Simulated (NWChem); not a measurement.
System: CH₃ClN₂OSi; SMILES Cl[Si@@]1(OC=N1)N

Here is an NWChem input.

```
start job
memory heap 200 mb stack 900 mb global 1100 mb
geometry units angstroms noautosym nocenter noautoz
  N     -1.955360     0.208197    -0.166194
  Si    -0.295992    -0.066926    -0.120127
  Cl     0.645175     1.744329    -0.085165
  N      0.394732    -1.382291    -1.075825
  C      0.739004    -1.845525     0.072595
  O      0.372658    -1.095609     1.143665
  H     -2.376982     1.096779     0.071060
  H     -2.625105    -0.527669    -0.354188
  H      1.292023    -2.774628     0.282214
end
basis spherical
  * library pcsseg-1
end
dft
  xc kt2
  iterations 150
end
property
  shielding
end
task dft property
```

Structure relaxed at the PBE0/def2-SVP level.

GIAO values for the isolated, static molecule; σ is the absolute isotropic shielding, δ = σ(reference) − σ with the isolated reference molecule computed at the same levels (1H: tetramethylsilane, 15N: ammonia, 17O: water, 29Si: tetramethylsilane).

Atoms are numbered as in the input.

**Question.** What results follow from this input? (KT2/pcSseg-1, GIAO.) Quantities: δ N1 (ppm); δ Si2 (ppm); σ Cl3 (ppm); δ N4 (ppm); δ O6 (ppm); δ H7 (ppm); δ H8 (ppm).

**Answer.** 
```
Item         Value
-----------  -----
δ N1 (ppm)    45.7
δ Si2 (ppm)    0.6
σ Cl3 (ppm)  891.5
δ N4 (ppm)   275.2
δ O6 (ppm)   293.6
δ H7 (ppm)    1.90
δ H8 (ppm)    1.89
```
